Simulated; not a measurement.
Q: Species: neutral polonium. Configuration: [Xe] 4f13.5 5d9.5 6s2 6p5 (fractional occupations, a model configuration). Calculated with a radial shooting solver on a logarithmic mesh with Libxc functionals: scalar-relativistic Kohn-Sham, BLYP, spin-polarised, spherical densities, point nucleus; open shells are filled with parallel spins first (spin-orbit coupling, left out, can overturn this in heavy ions). Some entries of the table are withheld. Estimate them.

| orbital | occ. | eigenvalue (eV) | <r^2> (bohr^2) | r(max) (bohr) |
|---|---|---|---|---|
| 1s up | 1 | -93313.07 | 0.0003351 | 0.009470 |
| 1s down | 1 | -93313.05 | 0.0003351 | 0.009470 |
| 2s up | 1 | -16853.66 | 0.005069 | 0.05522 |
| 2s down | 1 | -16853.57 | 0.005069 | 0.05522 |
| 2p up | 3 | -14374.07 | 0.004359 | 0.04622 |
| 2p down | 3 | -14373.99 | 0.004358 | 0.04622 |
| 3s up | 1 | -4102.741 | 0.03256 | 0.1558 |
| 3s down | 1 | -4102.250 | 0.03255 | 0.1558 |
| 3p up | 3 | -3397.143 | 0.03395 | 0.1565 |
| 3p down | 3 | -3396.634 | 0.03395 | 0.1565 |
| 3d up | 5 | -2700.549 | 0.02815 | 0.1275 |
| 3d down | 5 | -2700.128 | 0.02814 | 0.1275 |
| 4s up | 1 | -964.6269 | 0.1540 | 0.3492 |
| 4s down | 1 | -963.8135 | 0.1541 | 0.3492 |
| 4p up | 3 | -733.1451 | 0.1769 | 0.3693 |
| 4p down | 3 | -732.3729 | 0.1770 | 0.3693 |
| 4d up | 5 | -472.5486 | 0.1967 | 0.3743 |
| 4d down | 5 | -471.7860 | 0.1968 | 0.3743 |
| 4f up | 7 | -186.7787 | 0.2151 | 0.3333 |
| 4f down | 6.5 | -185.9710 | 0.2153 | 0.3334 |
| 5s up | 1 | -180.2720 | 0.7209 | 0.7489 |
| 5s down | 1 | -179.6629 | 0.7211 | 0.7490 |
| 5p up | 3 | -113.4433 | 0.9316 | (1) |
| 5p down | 3 | -112.8519 | 0.9320 | (2) |
| 5d up | 5 | (3) | 1.498 | 0.9816 |
| 5d down | 4.5 | (4) | 1.498 | 0.9819 |
| 6s up | 1 | -19.0822 | (5) | 1.740 |
| 6s down | 1 | -18.4667 | (6) | 1.738 |
| 6p up | 3 | -6.7137 | 8.121 | 2.195 |
| 6p down | 2 | -6.1672 | 8.384 | 2.201 |

A: 
(1) 5p up r(max) (bohr): 0.8332
(2) 5p down r(max) (bohr): 0.8333
(3) 5d up eigenvalue (eV): -38.7329
(4) 5d down eigenvalue (eV): -38.1599
(5) 6s up <r^2> (bohr^2): 4.419
(6) 6s down <r^2> (bohr^2): 4.434

Run time: the run behind this took 0.41 s (wall time) on one thread (processor not recorded).
